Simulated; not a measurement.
Input (CCSD(T)/STO-3G):

Input:
```yaml
crystal:
  periodic: [false, false, false]
  atoms:
    - {symbol: C, position_ang: [-2.03021267, 0.91163379, 0.84250509]}
    - {symbol: C, position_ang: [-0.93833435, -0.07263228, 0.61356073]}
    - {symbol: C, position_ang: [-1.46767137, -1.34126963, -0.06863272]}
    - {symbol: C, position_ang: [0.22886989, 0.57227764, -0.15068870]}
    - {symbol: C, position_ang: [1.46279245, -0.30306346, -0.25497844]}
    - {symbol: O, position_ang: [2.49759506, 0.47350476, -0.85603961]}
    - {symbol: H, position_ang: [-1.81203651, 1.96525313, 0.95488714]}
    - {symbol: H, position_ang: [-3.04379430, 0.58003405, 1.02474809]}
    - {symbol: H, position_ang: [-0.54435831, -0.37806739, 1.59989741]}
    - {symbol: H, position_ang: [-2.32108705, -1.74583160, 0.47851463]}
    - {symbol: H, position_ang: [-1.79582995, -1.11950700, -1.08679872]}
    - {symbol: H, position_ang: [-0.70752121, -2.12159611, -0.11868966]}
    - {symbol: H, position_ang: [-0.10018932, 0.84836859, -1.15639563]}
    - {symbol: H, position_ang: [0.51882531, 1.49858803, 0.35215814]}
    - {symbol: H, position_ang: [1.76393947, -0.63962325, 0.74650655]}
    - {symbol: H, position_ang: [1.25609013, -1.19366468, -0.85867112]}
    - {symbol: H, position_ang: [3.27253773, -0.08366816, -0.97843578]}
basis:
  gaussian:
    orbitals: STO-3G
magnetization: {spin_polarized: true, initial_magnetization: 1}
correlation: {method: ccsd_t, electrons: outside_noble_gas}
```

Output:

```
Functional definition: HF
integrals: 0.02 GiB planned
585 factors; integrals over basis functions are off by at most 4.1e-5 eV
0.10 GiB of device memory are held for the factors and their scratch space
mean field: 0.15 GiB planned
mean field evaluation 1: about -7268.6386 eV, gradient 1.8e1 eV
mean field evaluation 2: about -7269.0458 eV, gradient 1.8e1 eV
mean field evaluation 4: about -7271.4729 eV, gradient 1.5e0 eV
mean field evaluation 8: about -7271.5039 eV, gradient 4.8e-5 eV
mean field evaluation 16: about -7271.0713 eV, gradient 1.5e0 eV
mean field -7271.50137476 eV, -267.2227467218 hartree, gradient 1.9e-6 eV, S^2 0.765836; 0 other end points of the search recorded, 0 dependent functions left out
6 core orbitals not correlated
reference -7271.50137476 eV, -267.2227467218 hartree; 19, 18 occupied and 16, 17 virtual orbitals, 585 factors
second order -7.42316527 eV of doubles, -0.00000000 eV of singles
coupled cluster: 0.20 GiB planned
cycle   1  -9.08805183 eV  change    -1.7e0 eV  update   9.0e-2
cycle   2  -9.85331823 eV  change   -7.7e-1 eV  update   3.5e-2
cycle   3  -9.91890050 eV  change   -6.6e-2 eV  update   8.7e-3
cycle   4  -9.92631697 eV  change   -7.4e-3 eV  update   3.4e-3
cycle   5  -9.92815093 eV  change   -1.8e-3 eV  update   1.4e-3
cycle   6  -9.92805166 eV  change    9.9e-5 eV  update   4.2e-4
cycle   7  -9.92800776 eV  change    4.4e-5 eV  update   1.6e-4
cycle   8  -9.92806565 eV  change   -5.8e-5 eV  update   5.6e-5
cycle   9  -9.92808019 eV  change   -1.5e-5 eV  update   2.8e-5
perturbative correction -0.07182674 eV, -0.0026395839 hartree
Total energy: -7281.50128169 eV, -267.5902365232 hartree
```

It need not be the lowest isomer of its formula.
